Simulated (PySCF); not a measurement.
Isomers of C2H12NSi3 (doublet state), one GFN2-xTB conformer each. Single-point energies are computed at B3LYP/pcH-1 (PySCF, gas phase, no added dispersion term), electronic only. GFN2-xTB treats the open shell by occupation alone, and not every SCF solution was tested for stability.

```json
{"SMILES": "[CH2]N[SiH2][SiH2]C[SiH3]", "GFN2-xTB relative energy (kcal/mol)": "11.9"}
{"SMILES": "CN[SiH][SiH2]C[SiH3]", "GFN2-xTB relative energy (kcal/mol)": "0.0"}
{"SMILES": "CN[SiH2][SiH2][CH][SiH3]", "GFN2-xTB relative energy (kcal/mol)": "12.6"}
{"SMILES": "CN[SiH2][SiH2]C[SiH2]", "GFN2-xTB relative energy (kcal/mol)": "8.9"}
{"SMILES": "C[N][SiH2][SiH2]C[SiH3]", "GFN2-xTB relative energy (kcal/mol)": "3.9"}
```

Conformers: `[CH2:1][NH:2][SiH2:3][SiH2:4][CH2:5][SiH3:6]` (doublet state) with H–C1–N2–Si3 5° and 177°, C1–N2–Si3–Si4 -179°, N2–Si3–Si4–C5 173°, Si3–Si4–C5–Si6 -66°; `[CH3:1][NH:2][SiH:3][SiH2:4][CH2:5][SiH3:6]` (doublet state) with C1–N2–Si3–Si4 52°, N2–Si3–Si4–C5 -110°, Si3–Si4–C5–Si6 63°; `[CH3:1][NH:2][SiH2:3][SiH2:4][CH:5][SiH3:6]` (doublet state) with C1–N2–Si3–Si4 -175°, N2–Si3–Si4–C5 52°, Si3–Si4–C5–Si6 -72°; `[CH3:1][NH:2][SiH2:3][SiH2:4][CH2:5][SiH2:6]` (doublet state) with C1–N2–Si3–Si4 55°, N2–Si3–Si4–C5 40°, Si3–Si4–C5–Si6 50°, Si4–C5–Si6–H -176° and 57°; `[CH3:1][N:2][SiH2:3][SiH2:4][CH2:5][SiH3:6]` (doublet state) with C1–N2–Si3–Si4 -92°, N2–Si3–Si4–C5 57°, Si3–Si4–C5–Si6 57°.

**Question.** What does B3LYP/pcH-1 give for the same structures?

**Answer.** 
```csv
SMILES,B3LYP/pcH-1 E (Eh),B3LYP/pcH-1 (kcal/mol),GFN2-xTB (kcal/mol),point group
CN[SiH][SiH2]C[SiH3],-1006.69028,0.0,0.0,C1
CN[SiH2][SiH2]C[SiH2],-1006.68094,5.9,8.9,C1
[CH2]N[SiH2][SiH2]C[SiH3],-1006.67854,7.4,11.9,C1
CN[SiH2][SiH2][CH][SiH3],-1006.67317,10.7,12.6,C1
C[N][SiH2][SiH2]C[SiH3],-1006.66230,17.6,3.9,C1
```

Both levels put the same isomer lowest; measured from each level's own lowest isomer, the values differ by up to 13.7 kcal/mol (C[N][SiH2][SiH2]C[SiH3]: 3.9 against 17.6). As drawn, the lowest has an N–H bond, which the highest lacks. Neighbours under 5.0 kcal/mol apart (CN[SiH2][SiH2]C[SiH2] and [CH2]N[SiH2][SiH2]C[SiH3]; [CH2]N[SiH2][SiH2]C[SiH3] and CN[SiH2][SiH2][CH][SiH3]) can change places with a better method, another conformer or zero-point energy.

Cost: 5 timed runs behind this (inputs of 18 atoms) took 55 s to 4 min of wall time each (median 98 s), on one thread of various AMD EPYC, Arm Neoverse and Intel Xeon processors. The hosts were shared with other jobs.
